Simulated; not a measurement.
Ra48+, configuration [Kr] 4d4. Calculated with a radial shooting solver on a logarithmic mesh with Libxc functionals: scalar-relativistic Kohn-Sham, PBE, spin-unpolarised, spherical densities, point nucleus.

Unscreened Slater integrals over Kohn-Sham orbitals (eV). Empty in this configuration: 5s.

\begin{tabular}{lr}
integral & value \\ \hline
F0(4d,4d) & 74.352 \\
F2(4d,4d) & 37.821 \\
F4(4d,4d) & 25.803 \\
F0(4d,4p) & 73.988 \\
F2(4d,4p) & 37.794 \\
G1(4d,4p) & 46.796 \\
G3(4d,4p) & 30.068 \\
F0(4d,4s) & 75.558 \\
G2(4d,4s) & 37.611 \\
F0(4d,3d) & 95.052 \\
F2(4d,3d) & 28.567 \\
F4(4d,3d) & 14.448 \\
G0(4d,3d) & 8.9837 \\
G2(4d,3d) & 11.591 \\
G4(4d,3d) & 9.1804 \\
F0(4d,5s) & 52.814 \\
G2(4d,5s) & 6.0948 \\
F0(4p,4p) & 73.861 \\
F2(4p,4p) & 38.364 \\
F0(4p,4s) & 75.370 \\
G1(4p,4s) & 50.600 \\
F0(4p,3d) & 93.541 \\
F2(4p,3d) & 27.088 \\
G1(4p,3d) & 8.7183 \\
G3(4p,3d) & 8.8590 \\
F0(4p,5s) & 52.739 \\
G1(4p,5s) & 5.5146 \\
F0(4s,4s) & 77.051 \\
F0(4s,3d) & 96.396 \\
G2(4s,3d) & 9.3128 \\
F0(4s,5s) & 53.240 \\
G0(4s,5s) & 4.0742 \\
F0(3d,3d) & 171.25 \\
F2(3d,3d) & 87.717 \\
F4(3d,3d) & 56.547 \\
F0(3d,5s) & 60.312 \\
G2(3d,5s) & 3.1205 \\
F0(5s,5s) & 44.674 \\
\end{tabular}

Derived for the open shells (J is the average intra-shell exchange parameter used in DFT+U). 4d: Racah B = F2/49 - 5 F4/441 = 0.4793 eV, C = 35 F4/441 = 2.048 eV, C/B = 4.27, F4/F2 = 0.682, J = (F2 + F4)/14 = 4.545 eV.

Timing: the calculation behind this needed 0.13 s of wall time on one thread (processor not recorded).
